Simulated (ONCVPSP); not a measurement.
# Pseudopotential generation for W: ONCV, PBE, non-relativistic.

* Element: tungsten (W)
* Generator: ONCVPSP 4.0.1
* Type: optimised norm-conserving Vanderbilt (ONCV)
* Functional: PBE
* Relativity: non-relativistic
* Frozen core: [Kr] 4d10 4f14
* Valence charge: 14
* Reference configuration: 5s2 5p6 5d4 6s1 6p1
* Partial waves: 5s+6s: rc 1.70 bohr, ncon 5, nbas 8, qcut 9.1 1/bohr, 2 projectors; 5p+6p: rc 2.45 bohr, ncon 5, nbas 10, qcut 4.6 1/bohr, 2 projectors; 5d: rc 1.70 bohr, ncon 4, nbas 7, qcut 6.6 1/bohr, 2 projectors, debl 3.7 Ha
* Local potential: polynomial inside 1.20 bohr (lpopt 5, dvloc0 3 Ha)
* Core correction: Teter function, fcfact 4.5, rcfact 1.7

All-electron outer shells of the reference configuration (PBE, non-relativistic, ld1.x):

```
shell  level (eV)  outermost node (bohr)  outermost maximum (bohr)
   4d     -243.04                   0.22                      0.45
   5s      -66.32                   0.58                      1.05
   4f      -43.19                      –                      0.42
   5p      -42.05                   0.59                      1.13
   5d       -6.98                   0.63                      1.47
   6s       -5.54                   1.40                      2.92
   6p       -2.10                   1.59                      3.79
```

Problem. Does the generator finish with these settings?

Solution. No. ONCVPSP 4.0.1 stopped with "ERROR pspot: first pseudo wave function has node, program will stop": the optimised pseudo-wave of the first projector has a node, so the radial equation cannot be inverted for a potential. It happened in the s channel.

Time and hardware: the ONCVPSP run behind this lasted 0.2 s of wall time on one thread (processor not recorded).
